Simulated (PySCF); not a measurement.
Substituent chemical shifts

Parent skeleton `[N:1]#[C:2][SiH2:3][CH2:4][CH2:5][NH:6][SiH3:7]`; one hydrogen on atom 7 is replaced by X. Hydrogens on one atom are averaged.

Computational details: GFN2-xTB geometry, GIAO PBE0/pcSseg-1 shieldings, in PySCF (one computed conformer, rapidly exchanging positions averaged, isolated molecule, no relativistic terms).

δ = σ(ref) − σ, references computed at the same level: 15N (σ = 267.73 ppm) against NH3; TMS for 13C (σ = 186.93 ppm), 29Si (σ = 349.16 ppm), 1H (σ = 31.72 ppm).

Parent (X = H): N1 368.6, C2 123.2, Si3 -71.0, C4 17.4, C5 44.5, N6 25.8, Si7 -59.8, H(Si3) 4.47, H(C4) 1.21 ppm. Effects are Δδ = δ(X) − δ(H), positive for deshielding.

Q: Give Δδ (ppm) for X = CH3, OH, F, ethynyl, propynyl, PH2, NH2, SH.

A: 
```
       X                  SMILES    N1    C2   Si3    C4    C5     N6    Si7  H(Si3)  H(C4)
     CH3     C[SiH2]NCC[SiH2]C#N  -2.5  +0.1  +1.0  -1.1  -1.3   +4.4  +17.8   -0.11  +0.36
      OH     N#C[SiH2]CCN[SiH2]O  -8.1  +2.0  -0.5  +1.0  -6.9  +34.3  +33.9   +0.02  +0.10
       F     N#C[SiH2]CCN[SiH2]F  -2.0  +1.0  +1.8  +3.5  -6.9  +12.9  +44.9   +0.14  -0.11
 ethynyl   C#C[SiH2]NCC[SiH2]C#N  -2.1  +0.4  +0.6  +4.9  +1.7  +16.3   -3.3   +0.13  +0.59
propynyl  CC#C[SiH2]NCC[SiH2]C#N  -5.1  +2.3  -1.9  +4.7  -1.7  +18.9   +0.5   +0.04  +0.23
     PH2     N#C[SiH2]CCN[SiH2]P  -0.7  -0.1  +0.4  +2.7  -0.6   +7.1  +26.1   -0.04  +0.21
     NH2     N#C[SiH2]CCN[SiH2]N  -1.4  +0.3  +0.9  +1.8  -3.9  +18.5  +19.3   -0.04  +0.32
      SH     N#C[SiH2]CCN[SiH2]S  -4.7  +1.0  +2.9  +0.6  -3.4  +28.3  +32.0   +0.04  -0.03
```

Q: Which position responds most, and to which substituents?

A: Si7: from -3.3 ppm with ethynyl to +44.9 ppm with F.

Experimental scales use liquid or dissolved standards, which lie at an offset from isolated NH3 (liquid NH3: subtract about 20 ppm). Unscaled 15N shifts of sp2 nitrogen come out 20 to 40 ppm too high even then.

Run times: 9 timed runs behind this (PBE0/pcSseg-1 NMR shielding; inputs of 17 to 22 atoms) needed 34 to 61 s of wall time each (median 41 s), on one thread of Arm Neoverse V2. The hosts were shared with other jobs.
